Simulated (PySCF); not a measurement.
PySCF input file for Ga(F)(OH)2(SH2) (FGaH4O2S), SMILES S.[OH][Ga]([OH])[F] (of its parts, which are bonded in the computed structure), neutral, multiplicity 1, PBE0/pcSseg-1. Coordinates come from a B3LYP-D3(BJ)/def2-SVP optimisation. The structure was generated by enumeration; whether it is a known compound was not checked. Other conformers were not sampled.

```python
import numpy as np
from pyscf import gto, scf, dft
from pyscf.prop.nmr import rks as nmr

mol = gto.M(
    atom='''
    Ga    0.45633771    0.00124215   -0.27659175
    F     0.79720595    1.57216485    0.47359588
    O     1.55833850   -1.36453269    0.07719634
    H     2.17078187   -1.17175700    0.79896882
    O    -0.48747673    0.03135332   -1.80565448
    H    -0.16053554   -0.60003140   -2.45929651
    S    -1.74566270   -0.18216322    1.15262538
    H    -1.59372312    1.14301275    1.38924148
    H    -2.37413647    0.02083154   -0.03127330
    ''',
    basis='pcSseg-1',
    charge=0,
    spin=0,
    max_memory=1600,
    verbose=3,
)
mf = dft.RKS(mol, xc='pbe0')
mf.grids.level = 3
mf.conv_tol = 1e-10
mf.max_cycle = 100
mf.kernel()
n = nmr.NMR(mf)
n.verbose = 2
n.max_cycle_cphf = 60
sigma = n.kernel()
print('atom   isotropic/ppm   span/ppm')
for i, s in enumerate(sigma):
    w = np.linalg.eigvalsh((s + s.T) / 2)
    print(f'{mol.atom_symbol(i):2s}{i + 1:3d} {w.mean():14.3f} {w[2] - w[0]:11.3f}')
```

It prints:

```
converged SCF energy = -2574.9692546001
atom   isotropic/ppm   span/ppm
Ga  1       1553.772     441.548
F   2        335.557     173.337
O   3        303.409      58.848
H   4         30.138      22.865
O   5        296.147      98.454
H   6         29.901      23.754
S   7        665.222     253.189
H   8         28.281      15.506
H   9         28.015      16.009
```

Self-consistency was reached.

Cost: about 30 core-seconds (a rough figure).
